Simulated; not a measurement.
Species: Np IX. Configuration: [Hg] 5f1 6p4. Method: scalar-relativistic Kohn-Sham, LDA (Slater exchange, VWN5 correlation), spin-polarised, spherical densities, finite nucleus; open shells are filled with parallel spins first (spin-orbit coupling, left out, can overturn this in heavy ions); Fermi nuclear charge, rms radius 5.7436 fm; computed with a radial shooting solver on a logarithmic mesh with Libxc functionals.

X-ray form factor f0, the Fourier transform of the density (f0(0) = 85):

| sin(theta)/lambda (1/angstrom) | f0 (electrons) |
|---|---|
| 0.05 | 84.391 |
| 0.1 | 82.643 |
| 0.15 | 79.965 |
| 0.2 | 76.648 |
| 0.25 | 72.993 |
| 0.3 | 69.258 |
| 0.4 | 62.199 |
| 0.5 | 56.084 |
| 0.6 | 50.858 |
| 0.8 | 42.373 |
| 1 | 35.867 |
| 1.25 | 29.629 |
| 1.5 | 24.704 |
| 2 | 17.910 |

Timing: the run behind this took 0.32 s of wall time on one thread (processor not recorded).
